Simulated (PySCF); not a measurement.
From one molecule to another.

First species: CH₇N₃OSi₂.
SMILES with atom numbers: `[NH2:1][Si@@H:2]1[NH:3][SiH2:4][N:5]1[CH:6]=[O:7]` (hydrogens: H8, H9 on N1; H10 on Si2; H11 on N3; H12, H13 on Si4; H14 on C6)

Second species: C₄H₆FNO.
Cartesian coordinates in Å at the GFN2-xTB level; atoms count from 1:
```
atom  x, y, z in Å
C1    -1.8989    0.0716    0.4904
O2    -0.6265   -0.5511    0.6002
C3     0.3569   -0.0499   -0.2197
C4     1.6569   -0.8083    0.0285
F5    -0.0160   -0.2359   -1.5585
C6     0.5777    1.3943   -0.0457
N7     0.7564    2.5097    0.1191
H8    -1.8457    1.1302    0.7627
H9    -2.2949   -0.0248   -0.5240
H10   -2.5411   -0.4593    1.1883
H11    1.9731   -0.6548    1.0562
H12    1.4720   -1.8660   -0.1396
H13    2.4257   -0.4552   -0.6540
```

Levels: PBE0/def2-SVPD for dipole moment, HOMO energy, LUMO energy, HOMO–LUMO gap, static isotropic polarisability and electronic spatial extent ⟨r²⟩ about the centre of nuclear charge; TDDFT PBE0/def2-SVPD for lowest singlet excitation; TDA PBE0/def2-SVPD for lowest triplet excitation (Tamm–Dancoff); GFN2-xTB for rotational constant A and rotational constant C. Geometries: GFN2-xTB. All species are isolated and taken at one optimised geometry, non-relativistic unless stated. Electronic properties by PySCF.

Dipoles, sizes and rotational constants follow the conformer. The torsions of the flexible species, by atom-mapped SMILES:
- `[NH2:1][Si@@H:2]1[NH:3][SiH2:4][N:5]1[CH:6]=[O:7]`: Si4–N5–C6–O7 -173°, H–N1–Si2–N3 -92°, H–N1–Si2–N3 134°
- `[CH3:1][O:2][C@@:3]([CH3:4])([F:5])[C:6]#[N:7]`: C1–O2–C3–C4 179°

| property | column X | column Y |
| --- | --- | --- |
| dipole moment | 3.74 D | 2.47 D |
| HOMO energy | -7.45 eV | -9.15 eV |
| LUMO energy | -0.63 eV | -0.11 eV |
| HOMO–LUMO gap | 6.82 eV | 9.04 eV |
| lowest singlet excitation | 5.47 eV | 7.68 eV |
| lowest triplet excitation (Tamm–Dancoff) | 4.96 eV | 6.30 eV |
| static isotropic polarisability | 84.0 au | 57.0 au |
| electronic spatial extent ⟨r²⟩ about the centre of nuclear charge | 1032 bohr² | 702 bohr² |
| rotational constant A | 2.420 GHz | 3.068 GHz |
| rotational constant C | 1.171 GHz | 1.991 GHz |

Problem. Which column belongs to which species?

Solution. Column X is the first species and column Y the second. The first has 14 atoms and 70 electrons, the second 13 and 54.

Problem. How does each property change from the first species to the second?

Solution. dipole moment -1.27 D; HOMO energy -1.70 eV; LUMO energy +0.52 eV; HOMO–LUMO gap +2.22 eV; lowest singlet excitation +2.21 eV; lowest triplet excitation (Tamm–Dancoff) +1.34 eV; static isotropic polarisability -27.0 au; electronic spatial extent ⟨r²⟩ about the centre of nuclear charge -330 bohr²; rotational constant A +0.648 GHz; rotational constant C +0.820 GHz.

On the first: The principal polarisabilities are 69.8, 86.5 and 95.6 au; their mean is the isotropic value. The vertical singlet–triplet gap S1 − T1 is 0.51 eV (TDDFT singlet less Tamm–Dancoff triplet; S1: HOMO→LUMO+1, weight 0.57; T1: HOMO→LUMO+1, weight 0.59).

On the second: A dipole of 2.47 D is allowed in C1, and pure rotational transitions are dipole-allowed. The polarisability is 8.45 Å³ as a volume (1 au = 0.148185 Å³), or 1.06 au for each of the 54 electrons.

Of two timed runs behind this (TDDFT PBE0/def2-SVPD; inputs of 13 to 14 atoms), the shorter took 18 s of wall time and the longer 31 s, on one thread of Arm Neoverse V2 or Intel Xeon 6975P-C. The hosts were shared, so the times are rough.
